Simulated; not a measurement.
All-electron atom: Ir III in [Kr] 4d10 4f14 5s2 5p5 5d7 6d1 (not the ground configuration).

Method: non-relativistic Kohn-Sham, LDA (Slater exchange, Perdew-Wang correlation), spin-unpolarised, spherical densities, point nucleus; relativity is left out, which matters for an element this heavy; computed with a radial shooting solver on a logarithmic mesh with Libxc functionals.

Energy parts (eV):
| part | energy |
|---|---|
| total | -457108.09 |
| kinetic | 456950.76 |
| electron-nucleus | -1086811.85 |
| Hartree | 181414.39 |
| exchange-correlation | -8661.39 |

Orbitals (lengths in bohr, moments of r in powers of bohr; r(90%) holds 90 % of the orbital's charge):
1s: occ. 2; eigenvalue (eV) -69247.04; r(90%) 0.0350
2s: occ. 2; eigenvalue (eV) -11514.68; r(90%) 0.127
2p: occ. 6; eigenvalue (eV) -11062.16; r(90%) 0.113
3s: occ. 2; eigenvalue (eV) -2691.630; r(90%) 0.306
3p: occ. 6; eigenvalue (eV) -2478.995; r(90%) 0.298
3d: occ. 10; eigenvalue (eV) -2081.059; r(90%) 0.271
4s: occ. 2; eigenvalue (eV) -579.2004; r(90%) 0.666
4p: occ. 6; eigenvalue (eV) -488.6445; r(90%) 0.681
4d: occ. 10; eigenvalue (eV) -322.3601; r(90%) 0.718
5s: occ. 2; eigenvalue (eV) -104.8562; r(90%) 1.53
4f: occ. 14; eigenvalue (eV) -101.3665; r(90%) 0.839
5p: occ. 5; eigenvalue (eV) -76.5908; r(90%) 1.68
5d: occ. 7; eigenvalue (eV) -32.7443; r(90%) 2.29
6d: occ. 1; eigenvalue (eV) -9.3101; r(90%) 6.61

The highest occupied level is 6d at -9.310 eV. Virial ratio -V/T = 2.00034.

The calculation behind this took 0.15 s of wall time on one thread (processor not recorded).
